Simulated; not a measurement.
trans-[Co(NCS)2(acac)2]- (C₁₂H₁₄CoN₂O₄S₂⁻), relaxed as a singlet with RKS PBE-D4/def2-SVP, starting from the GFN2-xTB geometry. Force threshold 0.03 eV/Å.

The restricted singlet is unstable towards broken spin symmetry in Hartree–Fock (as tested in another run); at PBE-D4/def2-SVP this wasn't settled.

Start:

```xyz
35

Co    0.001   -0.002   -0.004
N     0.000   -1.205   -1.389
C    -0.039   -2.003   -2.246
S    -0.080   -3.074   -3.415
N     0.001    1.202    1.381
C     0.031    1.987    2.249
S     0.061    3.045    3.431
O    -0.792    1.294   -1.133
C    -0.200    2.123   -1.871
C    -1.098    3.036   -2.683
C     1.183    2.261   -1.997
C     2.070    1.454   -1.282
C     3.559    1.669   -1.467
O     1.748    0.542   -0.477
H    -0.521    3.738   -3.277
H    -1.722    2.429   -3.335
H    -1.754    3.580   -2.006
H     1.577    3.012   -2.663
H     3.762    2.460   -2.182
H     4.011    0.740   -1.809
H     4.002    1.920   -0.506
O     0.793   -1.298    1.123
C     0.202   -2.125    1.864
C     1.101   -3.043    2.669
C    -1.181   -2.257    1.998
C    -2.068   -1.449    1.284
C    -3.558   -1.653    1.482
O    -1.747   -0.544    0.471
H     0.524   -3.726    3.285
H     1.731   -3.608    1.985
H     1.750   -2.439    3.299
H    -1.575   -3.003    2.669
H    -3.761   -2.464    2.174
H    -4.016   -1.867    0.519
H    -3.992   -0.730    1.860
```

Estimate the energy that the relaxation releases and the steps that it takes.

9.1 kcal/mol, in 4 steps; 19 s on 2 threads of AMD EPYC 7R13 on a shared host and a share (18 GiB) of an NVIDIA H100 80GB HBM3. No frequencies were taken in this run, so the end may be a saddle point.

Does the start keep its bonding and symmetry?

By distances, no bond broke or formed. The bond that changes most is Co1–N2, from 1.83 to 1.88 Å (atoms count from 1). Point group Ci at the start, Ci at the end, both within 0.05 Å.

Predict the relaxed structure.


```xyz
35

Co    0.001   -0.001   -0.004
N    -0.001   -1.236   -1.420
C    -0.043   -2.051   -2.289
S    -0.091   -3.157   -3.484
N     0.002    1.234    1.413
C     0.035    2.035    2.295
S     0.071    3.125    3.504
O    -0.859    1.283   -1.123
C    -0.232    2.113   -1.858
C    -1.135    3.024   -2.667
C     1.170    2.235   -1.972
C     2.084    1.429   -1.260
C     3.574    1.641   -1.442
O     1.790    0.500   -0.440
H    -0.565    3.747   -3.281
H    -1.778    2.407   -3.326
H    -1.808    3.574   -1.978
H     1.570    3.001   -2.649
H     3.801    2.445   -2.167
H     4.038    0.693   -1.784
H     4.029    1.889   -0.462
O     0.861   -1.285    1.116
C     0.234   -2.112    1.855
C     1.136   -3.029    2.656
C    -1.168   -2.231    1.972
C    -2.082   -1.426    1.258
C    -3.572   -1.628    1.452
O    -1.788   -0.501    0.434
H     0.567   -3.735    3.289
H     1.787   -3.598    1.961
H     1.803   -2.415    3.295
H    -1.569   -2.994    2.652
H    -3.800   -2.450    2.155
H    -4.042   -1.840    0.470
H    -4.021   -0.686    1.829
```
Bond lengths: 8 × C–C 1.41 to 1.52 Å; 4 × C–O 1.27 Å; 4 × Co–O 1.91 Å; 2 × C–N 1.19 Å; 2 × C–S 1.63 Å; 2 × Co–N 1.88 Å; 14 × C–H 1.10 to 1.11 Å.
